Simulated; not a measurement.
Reactions of C2H7AlOSi, SMILES `[OH][Al]1[CH2][CH]1[SiH3]`.

Computed with an electronic-structure code on PBE0-D4/def2-TZVP structures; ΔE is electronic, products minus reactants. CCSD(T)/CBS is the MP2 limit (def2-TZVPP, def2-QZVPP) plus CCSD(T) − MP2 in def2-TZVPP, frozen cores. This one scheme is used for every species. DFT in def2-TZVPP. Elements past krypton have def2 core potentials. For Sn outer-core shells are correlated without core-valence functions, which leaves a few kJ/mol of doubt a bond. Each species was taken in one conformer, which may not be the lowest. Close contacts that the SMILES don't draw, and that count in the energies: H···Al 1.90 Å in `[OH][Al]1[CH2][CH]1[SiH3]`.

```json
{"reaction": "`[OH][Al]1[CH2][CH]1[SiH3]` + `N1[SiH2]P1` → `[SiH3]N1[SiH2]P1` + `[OH][Al]1[CH2][CH2]1`", "ωB97M-V (kcal/mol)": "-10.3", "CCSD(T)/CBS(def2) (kcal/mol)": "-10.7"}
{"reaction": "`[OH][Al]1[CH2][CH]1[SiH3]` + `F[SiH](F)Cl` → `F[Si](F)([SiH3])Cl` + `[OH][Al]1[CH2][CH2]1`", "ωB97M-V (kcal/mol)": "8.5", "CCSD(T)/CBS(def2) (kcal/mol)": "8.4"}
{"reaction": "`[OH][Al]1[CH2][CH]1[SiH3]` + `[F][SnH]([Cl])[Cl]` → `[F][Sn]([SiH3])([Cl])[Cl]` + `[OH][Al]1[CH2][CH2]1`", "ωB97M-V (kcal/mol)": "-3.6", "CCSD(T)/CBS(def2) (kcal/mol)": "-4.4"}
{"reaction": "`[OH][Al]1[CH2][CH]1[SiH3]` + `NN` → `NN[SiH3]` + `[OH][Al]1[CH2][CH2]1`", "ωB97M-V (kcal/mol)": "-3.1", "CCSD(T)/CBS(def2) (kcal/mol)": "-2.4"}
{"reaction": "`[OH][Al]1[CH2][CH]1[SiH3]` + `[NH2][SnH2][OH]` → `[OH][SnH2][NH][SiH3]` + `[OH][Al]1[CH2][CH2]1`", "ωB97M-V (kcal/mol)": "-8.6", "CCSD(T)/CBS(def2) (kcal/mol)": "-8.8"}
```

Largest T1 diagnostic: 0.015, for `N1[SiH2]P1`.

Wall times of runs on species here (5 to 12 atoms): PBE0-D4/def2-TZVPP single point (12 runs), 0.75 to 4.5 s each on 2 to 4 threads; wB97M-V/def2-TZVPP single point (12 runs), 2.9 to 14 s each on 2 to 4 threads; CCSD(T)/def2-TZVPP single point (12 runs), 2.1 s to 3.7 min each on 2 to 4 threads; CCSD(T)/def2-QZVPP single point, 3.7 min on 2 threads. They ran on various AMD EPYC, Arm Neoverse and Intel Xeon processors (where recorded). Some hosts were shared, and the program was a development build.
